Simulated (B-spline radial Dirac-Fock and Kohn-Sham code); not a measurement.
# Compton profile of U¹⁵⁺

System: U¹⁵⁺, [Xe] 4f14 5d9.

Input file task.json (cfg lists n, l and occupation; rrms is the nuclear radius in fm):

```json
{"items": [{
  "Z": 92,
  "q": 15,
  "cfg": [[1, 0, 2], [2, 0, 2], [2, 1, 6], [3, 0, 2], [3, 1, 6], [3, 2, 10], [4, 0, 2], [4, 1, 6], [4, 2, 10], [4, 3, 14], [5, 0, 2], [5, 1, 6], [5, 2, 9]],
  "A": 238,
  "rrms": 5.8571,
  "do": ["scatter"],
  "s": [0.0, 0.05, 0.1, 0.15, 0.2, 0.25, 0.3, 0.35, 0.4, 0.45, 0.5, 0.6, 0.7, 0.8, 0.9, 1.0, 1.1, 1.2, 1.4, 1.6, 1.8, 2.0, 2.5, 3.0, 3.5, 4.0, 5.0, 6.0],
  "pz": [0, 0.1, 0.2, 0.3, 0.4, 0.5, 0.6, 0.8, 1.0, 1.2, 1.4, 1.6, 1.8, 2.0, 2.5, 3.0, 4.0, 5.0, 7.0, 10.0, 15.0, 20.0, 30.0, 40.0, 60.0, 100.0],
  "hv_scatter": [2000, 10000, 17479.3, 20000, 50000, 100000, 200000, 1000000]
}]}
```

Command: `python xray_run.py task.json out`

Calculated with an atomic code on a B-spline grid, using the impulse approximation on relativistic Hartree-Fock (Dirac-Fock) wave functions, averaged over the configuration. pz is in atomic units of momentum; subshell profiles are per electron, for a selection of subshells; open shells are spread over both j values by their weights.

| pz | J total | J 3s1/2 | J 3d3/2 | J 4f7/2 | J 5d5/2 |
| --- | --- | --- | --- | --- | --- |
| 1.6 | 4.870 | 0.0559 | 0.0243 | 0.0476 | 0.132 |
| 1.8 | 4.730 | 0.0553 | 0.0243 | 0.0476 | 0.128 |
| 2 | 4.572 | 0.0546 | 0.0243 | 0.0476 | 0.123 |
| 2.5 | 4.119 | 0.0526 | 0.0243 | 0.0476 | 0.105 |
| 3 | 3.642 | 0.0503 | 0.0243 | 0.0475 | 0.0805 |
| 4 | 2.856 | 0.0448 | 0.0243 | 0.0468 | 0.0356 |
| 5 | 2.380 | 0.0386 | 0.0243 | 0.0451 | 0.0130 |
| 7 | 1.780 | 0.0263 | 0.0240 | 0.0376 | 0.00658 |
| 10 | 1.085 | 0.0126 | 0.0227 | 0.0223 | 0.00390 |
| 15 | 0.5357 | 0.00484 | 0.0174 | 0.00660 | 0.000573 |
| 20 | 0.3074 | 0.00446 | 0.0109 | 0.00174 | 0.000454 |
| 30 | 0.1241 | 0.00232 | 0.00315 | 0.000136 | 0.000200 |
| 40 | 0.05965 | 0.000592 | 0.000823 | 1.45e-05 | 5.25e-05 |
| 60 | 0.01961 | 0.000140 | 7.15e-05 | < 1e-6 | 3.95e-06 |
| 100 | 0.004634 | 8.51e-05 | 1.86e-06 | < 1e-6 | < 1e-6 |

Task: What is the peak value J(0), and which subshell contributes most to it?

Result: J(0) = 5.340. The 5d5/2 subshell gives the largest part, 14 %.

Mean momentum ⟨p⟩ by subshell (a.u.): 1s1/2 111, 2s1/2 39.6, 2p1/2 51.3, 2p3/2 41.3, 3s1/2 19.6, 3p1/2 23.3, 3p3/2 20.3, 3d3/2 24.4, 3d5/2 23.5, 4s1/2 10.5, 4p1/2 11.8, 4p3/2 10.6, 4d3/2 11.9, 4d5/2 11.5, 4f5/2 12.6, 4f7/2 12.4, 5s1/2 5.29, 5p1/2 5.73, 5p3/2 5.22, 5d3/2 5.47, 5d5/2 5.31.
